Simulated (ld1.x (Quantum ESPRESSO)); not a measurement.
**Pseudopotential generation for Cm: PAW, LDA (PZ), scalar-relativistic.**

curium, PAW, made with ld1.x (Quantum ESPRESSO) 7.5 (LDA (PZ), scalar-relativistic). Core [Rn] 5f7, reference 6d1 7s1 7p0 (charge +1). Waves: 7s (bound): rcut 2.80, rcutus 3.20 bohr; 7s channel at 0.6 Ry: rcut 2.80, rcutus 3.20 bohr; 7p (bound, empty): rcut 3.25, rcutus 4.35 bohr; 7p channel at 3.3 Ry: rcut 3.25, rcutus 4.35 bohr; 6d (bound): rcut 3.05, rcutus 4.10 bohr; 6d channel at 1.8 Ry: rcut 3.05, rcutus 4.10 bohr. Local part: all-electron potential smoothed inside 2.55 bohr (lloc = -1). Core correction: Bessel-smoothed model core inside 2.35 bohr. Augmentation charge: PSQ, radius 2.60 bohr.

All-electron outer shells of the reference configuration (LDA (PZ), scalar-relativistic, ld1.x):

```csv
shell,level (eV),outermost node (bohr),outermost maximum (bohr)
5f,-13.42,0.40,0.91
7s,-10.19,1.60,3.07
6d,-8.10,0.98,2.19
7p,-5.63,2.03,4.20
```

Calculated quality:

* Cutoffs needed: 6 Ry and 6 Ry (the cutoffs (Ry, on a coarse ladder) from which the occupation-weighted sum of valence levels, in a spherical-Bessel basis at the reference potential, stays within 10 and 1 mRy of its value at 400 Ry)
* Ghost test: ghost states, extra bound levels that the all-electron valence spectrum of the same l lacks: p at -126.6 eV, s at -26.8 eV; a true bound ghost makes a file unfit for plane-wave use (spherical-Bessel basis up to 400 Ry, 20 bohr box)
* Configuration tests: test run stopped at test 1 of 9 (negative rho)
* Lowest eigenvalue of the overlap operator: 0.01 (p channel)
* Density cutoff estimated by the generator: 57 Ry

Generation and tests took about 1.1 s on one core of a shared server CPU.
